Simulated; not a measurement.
Exchange energies: the exact (Fock) value of the Kohn-Sham orbitals and density-functional approximations, in hartree. Species: Xe [Xe]; Cm+ [Rn] 5f7 7s2; Ra65+ [Ar] 3d5; Mn2+ [Ar] 3d5. All-electron calculation, non-relativistic Kohn-Sham, PBE, spin-polarised, spherical densities, point nucleus. Program: a radial shooting solver on a logarithmic mesh with Libxc functionals. Every spin shell is full or empty, so the densities are truly spherical. Functionals are evaluated on that one density, not self-consistently.

functional        Xe       Cm+     Ra65+      Mn2+
exact       -179.029  -462.192  -232.131  -50.6279
LDA          -170.57   -446.00   -218.77   -47.315
B88          -179.04   -462.46   -231.98   -50.692
PBE          -178.24   -460.66   -230.74   -50.432
revPBE       -178.47   -461.00   -231.35   -50.578
RPBE         -178.55   -461.13   -231.50   -50.628
PW86         -178.59   -460.13   -231.58   -50.803
OPTX         -181.32   -471.91   -234.48   -50.912
G96          -179.63   -464.38   -232.78   -50.788
EV93         -178.35   -459.63   -232.20   -50.926
APBE         -179.52   -463.17   -232.63   -50.926
TPSS         -178.43   -460.01   -231.41   -50.708
r2SCAN       -178.80   -461.14   -231.74   -50.661
MS2          -177.92   -459.07   -230.71   -50.566
Tao-Mo       -177.53   -458.37   -230.19   -50.449
TASK         -175.07   -454.28   -227.14   -49.265

Timing: 4 timed runs behind this needed 0.12 to 0.31 s of wall time each, on one thread (processor not recorded).
